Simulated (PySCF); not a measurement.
Work out the structure from these simulated measurements.

Formula: C7H8N2.

* Couplings: largest of the computed one-bond spin–spin couplings (means over like bonds): 13C–1H +186.5, 13C–1H +176.9, 13C–1H +170.4, 13C–1H +168.7, 13C–1H +167.0, 13C–1H +139.6 (×3) Hz [B3LYP/pcJ-1, spin–dipole term left out]
* Dipole: 1.03 D [PBE0/def2-SVPD]
* NMR, other nuclei: isotropic shieldings of nuclei other than C and H, by class: -117 (1 N), -96 (1 N) ppm [GIAO PBE0/pcSseg-1]
* 13C NMR: chemical shifts (computed TMS as zero) by class: 170.2 (1 C), 159.7 (1 C), 154.8 (1 C), 141.2 (1 C), 129.5 (1 C), 126.8 (1 C), 51.0 (1 C) ppm [GIAO PBE0/pcSseg-1]
* Rotational structure: rotational constants A, B, C: 5.200, 0.933, 0.795 GHz [PBE0-D3(BJ)/def2-SVP]
* Polarisability: 102.0 au [PBE0/def2-SVPD]
* UV, first state: lowest singlet excitation: 4.21 eV (294 nm, f = 0.001) [TDDFT PBE0/def2-SVPD]
* UV, strongest line: among the 10 lowest singlet transitions: S4 at 5.06 eV (245 nm, f = 0.302) [TDDFT PBE0/def2-SVPD]
* 1H NMR: chemical shifts (computed TMS as zero) by class: 8.74 (1 H), 8.44 (1 H), 8.27 (1 H), 7.77 (1 H), 7.18 (1 H), 3.75 (3 H) ppm [GIAO PBE0/pcSseg-1]

The electronic properties come from PySCF, for the isolated species, density fitting. Levels stand in brackets. The structure is a single PBE0-D3(BJ)/def2-SVP conformer in the gas phase; no vibrational or solvent corrections. Each NMR value is the plain mean over a class of atoms that symmetry, rotation or inversion makes alike.

Task: Give a SMILES that accounts for the data.

Result: Numbering: `[CH3:1]/[N:2]=[CH:3]/[c:4]1[cH:5][cH:6][cH:7][cH:8][n:9]1`. Its formula, C7H8N2, gives 5 degrees of unsaturation: 1 ring and 4 π bonds in the structure found (Kekulé form). 7 carbons fall into 7 classes; from least to most shielded: imine carbon [C3] (170.2 ppm), substituted aromatic carbon [C4] (159.7 ppm), aromatic CH next to a ring nitrogen [C8] (154.8 ppm), aromatic CH carbon [C6] (141.2 ppm), aromatic CH carbon [C7] (129.5 ppm), aromatic CH carbon [C5] (126.8 ppm), N-methyl carbon [C1] (51.0 ppm). Hydrogen classes from least to most shielded: 1 H on an aromatic CH next to a ring nitrogen, C8 (8.74 ppm), 1 H on an aromatic CH carbon, C5 (8.44 ppm), 1 H on an imine carbon, C3 (8.27 ppm), 1 H on an aromatic CH carbon, C6 (7.77 ppm), 1 H on an aromatic CH carbon, C7 (7.18 ppm), 3 H on an N-methyl carbon, C1 (3.75 ppm, a mean of values up to 0.8 ppm apart in this geometry). The other shieldings belong to: -117 ppm, imine nitrogen [N2]; -96 ppm, pyridine-type nitrogen [N9]. The couplings run between: +186.5 Hz, aromatic CH next to a ring nitrogen [C8] and its hydrogen; +176.9 Hz, aromatic CH carbon [C5] and its hydrogen; +170.4 Hz, aromatic CH carbon [C7] and its hydrogen; +168.7 Hz, aromatic CH carbon [C6] and its hydrogen; +167.0 Hz, imine carbon [C3] and its hydrogen; +139.6 Hz, N-methyl carbon [C1] and its hydrogen (with 2 like pairs). S1 is mainly HOMO−1→LUMO (weight 0.96); the largest Löwdin shares of the orbital it empties are 0.43 on the imine nitrogen, 0.14 on the pyridine-type nitrogen, 0.11 on the imine carbon and 0.08 on the N-methyl carbon, of the orbital it fills 0.20 on the imine nitrogen, 0.14 on the substituted aromatic carbon, 0.14 on the imine carbon and 0.13 on an aromatic CH carbon. The optimised geometry has point group Cs and is an asymmetric top. Structure: `c1cccnc1/C=N/C`. Computed isomers that give other values at the same levels: `C/N=C\c1ccncc1` (13C chemical shifts (computed TMS as zero) by class: 164.6 (1 C), 156.3 (2 C), 142.4 (1 C), 127.3 (2 C), 42.5 (1 C) ppm); `[H]/N=C/c1ccc(N)cc1` (smallest rotational constant: 0.835 GHz; this holds for the one conformer computed); `C/N=C/c1cccnc1` (dipole moment: 1.49 D; this holds for the one conformer computed). The assignments are read from this structure; whether some other isomer fits the data as well wasn't checked.

Conformer computed: `[CH3:1]/[N:2]=[CH:3]/[c:4]1[cH:5][cH:6][cH:7][cH:8][n:9]1`: N2–C3–C4–C5 0°.

Wall-clock times with 17 atoms in the input: PBE0/pcSseg-1 NMR shielding (2 runs), 17 to 34 s each; PBE0-D3(BJ)/def2-SVP geometry optimisation (2 runs), 70 s to 2.2 min each; B3LYP/pcJ-1 indirect spin-spin coupling, 1.9 min; TDDFT PBE0/def2-SVPD (2 runs), 6.3 to 7.5 min each. They ran on one thread of Arm Neoverse V1 or Intel Xeon Platinum 8259CL (where recorded). The times give a sense of scale, and aren't a controlled comparison. Some hosts were shared with other jobs.
